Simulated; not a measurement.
Am, configuration [Rn] 5f7 7s2 (the NIST ground configuration). All-electron calculation, non-relativistic Kohn-Sham, Slater X-alpha with alpha = 0.96, spin-unpolarised, spherical densities, point nucleus; relativity is left out, which matters for an element this heavy. Program: a radial shooting solver on a logarithmic mesh with Libxc functionals.

Unscreened Slater integrals over Kohn-Sham orbitals (cm^-1).

integral    value
F0(7s,7s)   44322
F0(7s,5f)   57099
G3(7s,5f)  2026.2
F0(7s,6p)   55207
G1(7s,6p)  3469.2
F0(7s,6s)   55790
G0(7s,6s)  2005.4
F0(5f,5f)  175190
F2(5f,5f)   87289
F4(5f,5f)   57064
F6(5f,5f)   41922
F0(5f,6p)  127650
F2(5f,6p)   52356
G2(5f,6p)   29921
G4(5f,6p)   22693
F0(5f,6s)  139100
G3(5f,6s)   32798
F0(6p,6p)  109760
F2(6p,6p)   60048
F0(6p,6s)  115850
G1(6p,6s)   79580
F0(6s,6s)  123370

Derived for the open shells (J is the average intra-shell exchange parameter used in DFT+U). 5f: F4/F2 = 0.654, F6/F2 = 0.480, J = (286 F2 + 195 F4 + 250 F6)/6435 = 7237 cm^-1.

The calculation behind this needed 0.18 s of wall time on one thread (processor not recorded).
